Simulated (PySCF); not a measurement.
**Run times: uranium in even-tempered 18s14p8d4f4g**

Measured wall times of calculations with PySCF 2.14 in an even-tempered Gaussian basis (18 s from 8.3 bohr⁻², ratio 2.5; 14 p from 11 bohr⁻², ratio 2.5; 8 d from 19 bohr⁻², ratio 2.5; 4 f from 54 bohr⁻², ratio 2.7; 4 g from 81 bohr⁻², ratio 2.7), with scalar relativity by spin-free X2C-1e, run from one Python driver. Hardware: 2 threads of Neoverse-V1 on a shared host, 2.6 GiB allowed. The two-electron integrals over 164 functions were computed once and kept in memory (1.5 CPU seconds with the set-up); the times below exclude them. Kohn-Sham runs start from converged Hartree-Fock orbitals.

Launch command (the driver calls PySCF for each step listed in the task file):

```bash
OMP_NUM_THREADS=2 python atomrun2.py TASK.json OUT
```

```
               species                step  iterations  wall time (s)
U⁵⁸⁺ [Ar] 3d10 4s2 4p4                 LDA           5            1.1
U⁵⁸⁺ [Ar] 3d10 4s2 4p4                 PBE           4            1.2
U⁵⁸⁺ [Ar] 3d10 4s2 4p4                PBE0           4            3.4
U⁵⁸⁺ [Ar] 3d10 4s2 4p4              r2SCAN           4            3.1
U⁵⁸⁺ [Ar] 3d10 4s2 4p4                MN15           5            6.2
U⁵⁸⁺ [Ar] 3d10 4s2 4p4               B3LYP           4            3.4
U⁵⁸⁺ [Ar] 3d10 4s2 4p4  MP2 (24 electrons)                        4.2
```

Q: Roughly how long does UHF with spin-orbit constants take for U⁵⁸⁺ [Ar] 3d10 4s2 4p4 here?

A: About 12 s.

Peak memory of the process: 1.1 GiB. Times on a shared host vary from run to run.
